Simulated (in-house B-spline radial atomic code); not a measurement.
Radial electron density of the radon ion Rn⁵⁺, [Xe] 4f14 5d10 6s2 6p1. Level of theory: scalar-relativistic (X2C) BHandHLYP, spin-polarised, spherical fractional occupations, Fermi nucleus of rms radius 5.6915 fm; calculated with a radial B-spline atomic code at the basis-set limit.

Caution: exact exchange at fractional occupations of open shells leaves self-interaction of up to several eV.

One-electron X2C: radii and densities carry no picture-change correction, so inner-shell <1/r> comes out high (for 1s by about 2 % at Z = 33, 5 % at 54, 10 % at 75, 30 % at 118) and <r> low.

Columns: r (bohr), 4πr²n(r) (electrons per bohr), bar.

```
0.000233     4.29 #
 0.00029    5.721 ##
0.000361    7.584 ##
 0.00045    10.02 ###
0.000561    13.16 ###
0.000698    17.16 #####
 0.00087    22.28 ######
 0.00108     28.6 ########
 0.00135    36.66 ##########
 0.00168    46.27 ############
  0.0021    57.88 ###############
 0.00261    70.79 ###################
 0.00326    85.17 #######################
 0.00406     99.6 ##########################
 0.00506    112.9 ##############################
  0.0063      123 #################################
 0.00785    128.2 ##################################
 0.00978      127 ##################################
  0.0122    120.2 ################################
  0.0152    111.3 ##############################
  0.0189    106.7 ############################
  0.0236    112.9 ##############################
  0.0294    131.6 ###################################
  0.0366    154.4 #########################################
  0.0456    165.6 ############################################
  0.0568    155.4 #########################################
  0.0708    134.9 ####################################
  0.0882    130.5 ###################################
    0.11    148.2 #######################################
   0.137    155.3 #########################################
   0.171    126.4 ##################################
   0.213    94.08 #########################
   0.265    96.83 ##########################
    0.33    108.6 #############################
   0.411    88.21 #######################
   0.512    52.59 ##############
   0.638    34.48 #########
   0.795    29.74 ########
   0.991    22.59 ######
    1.23    13.38 ####
    1.54    6.675 ##
    1.92    3.153 #
    2.39    1.244 
    2.98    0.332 
    3.71  0.05163 
    4.62 0.003922 
    5.76 0.000123 
    7.17 1.245e-06
```

On this grid the curve has 4 maxima, near 0.00785, 0.0456, 0.137, 0.33 bohr.

The 6s down radial function P(r) = rR(r), positive near the nucleus:

| r (bohr) | P |
| --- | --- |
| 0.000233 | 0.0281 |
| 0.000361 | 0.03732 |
| 0.000561 | 0.04906 |
| 0.00087 | 0.0636 |
| 0.00135 | 0.08103 |
| 0.0021 | 0.1005 |
| 0.00326 | 0.1188 |
| 0.00506 | 0.1293 |
| 0.00785 | 0.1198 |
| 0.0122 | 0.07311 |
| 0.0189 | -0.02038 |
| 0.0294 | -0.1348 |
| 0.0456 | -0.1658 |
| 0.0708 | 0.003777 |
| 0.11 | 0.2326 |
| 0.171 | 0.05709 |
| 0.265 | -0.3333 |
| 0.411 | 0.03293 |
| 0.638 | 0.5082 |
| 0.991 | -0.2206 |
| 1.54 | -0.9195 |
| 2.39 | -0.5385 |
| 3.71 | -0.08419 |
| 5.76 | -0.002138 |

The calculation behind this took 1 s (wall time) on one thread (processor not recorded).
